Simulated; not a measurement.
The numbers below are computed, except where a source is named.
Species: Fm+. Configuration: [Rn] 5f12 7s1 (the NIST ground configuration). Level of theory: scalar-relativistic Kohn-Sham, PBE, spin-polarised, spherical densities, point nucleus; open shells are filled with parallel spins first (spin-orbit coupling, left out, can overturn this in heavy ions); hard spherical wall at 6 bohr (a radial shooting solver on a logarithmic mesh with Libxc functionals).

Unscreened Slater integrals over Kohn-Sham orbitals (hartree). They are taken over the spin-up orbitals. Empty in this configuration: 6d.

integral      value
F0(7s,7s)   0.28805
F0(7s,5f)   0.35672
G3(7s,5f)  0.021799
F0(7s,6p)   0.34353
G1(7s,6p)  0.041606
F0(7s,6s)   0.35327
G0(7s,6s)  0.014530
F0(7s,6d)   0.30689
G2(7s,6d)   0.13571
F0(5f,5f)   0.82457
F2(5f,5f)   0.40277
F4(5f,5f)   0.26138
F6(5f,5f)   0.19143
F0(5f,6p)   0.63875
F2(5f,6p)   0.27391
G2(5f,6p)   0.17770
G4(5f,6p)   0.13019
F0(5f,6s)   0.75606
G3(5f,6s)   0.23198
F0(5f,6d)   0.42294
F2(5f,6d)   0.12012
F4(5f,6d)  0.060230
G1(5f,6d)  0.066403
G3(5f,6d)  0.048161
G5(5f,6d)  0.035762
F0(6p,6p)   0.56097
F2(6p,6p)   0.30469
F0(6p,6s)   0.62235
G1(6p,6s)   0.37305
F0(6p,6d)   0.40352
F2(6p,6d)   0.17761
G1(6p,6d)   0.18508
G3(6p,6d)   0.11426
F0(6s,6s)   0.71942
F0(6s,6d)   0.42009
G2(6s,6d)  0.077227
F0(6d,6d)   0.33852
F2(6d,6d)   0.17949
F4(6d,6d)   0.11834

Derived for the open shells (J is the average intra-shell exchange parameter used in DFT+U). 5f: F4/F2 = 0.649, F6/F2 = 0.475, J = (286 F2 + 195 F4 + 250 F6)/6435 = 0.03326 hartree.

The calculation behind this took 0.43 s of wall time on one thread of Intel Xeon Platinum 8488C. The host was shared with other jobs, which can slow a run.
